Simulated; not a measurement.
Values are calculated unless marked as measured or tabulated.
Correlation energies from several functionals, in hartree. Species: Cn [Rn] 5f14 6d10 7s2; Sb [Kr] 4d10 5s2 5p3; Bh [Rn] 5f14 6d5 7s2. Level of theory: non-relativistic Kohn-Sham, exchange-only PBE, spin-polarised, spherical densities, point nucleus (a radial shooting solver on a logarithmic mesh with Libxc functionals). Every spin shell is full or empty, so the densities are truly spherical. Functionals are evaluated on that one density, not self-consistently.

\begin{tabular}{lrrr}
functional & Cn & Sb & Bh \\ \hline
PW92 & -12.201 & -4.8310 & -11.538 \\
PZ & -12.219 & -4.8279 & -11.549 \\
Chachiyo & -12.082 & -4.7664 & -11.420 \\
PBE & -7.4168 & -2.6994 & -6.9742 \\
PBEsol & -8.2388 & -3.0555 & -7.7577 \\
PW91 & -7.9212 & -2.9164 & -7.4555 \\
AM05 & -11.578 & -4.5028 & -10.942 \\
TPSS & -7.4120 & -2.6998 & -6.9674 \\
Tao-Mo & -7.2883 & -2.6061 & -6.8496 \\
\end{tabular}

Time and hardware: 3 timed runs behind this took 0.2 to 0.34 s of wall time each, on one thread (processor not recorded).
